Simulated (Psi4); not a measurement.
Here is a job for Psi4.
```
memory 2 GB

molecule mol {
1 2
  C    -1.427215   -0.344774   -0.062846
  O    -0.108325   -0.803329    0.059793
  C     0.883663    0.035305   -0.040013
  O     0.961308    1.207845    0.095805
  H    -1.805255   -0.416984   -1.099670
  H    -2.034504   -1.081611    0.491621
  H    -1.535071    0.691863    0.281012
  H     1.812279   -0.572576   -0.300594
}

set basis def2-svp
set reference uks

energy('pbe0')
print_variables()
```

What does this run give for the <S^2>, nuclear repulsion energy, number of basis functions, total energy?


```yaml
"<S^2>": 0.758
nuclear_repulsion_energy: 122.4921 Eh
number_of_basis_functions: 76
total_energy: -228.2347 Eh
```

These values belong to the state on which the SCF converged, which isn't shown to be the lowest.

Roughly what does it cost on one core?

about 18 core-seconds (a rough figure).
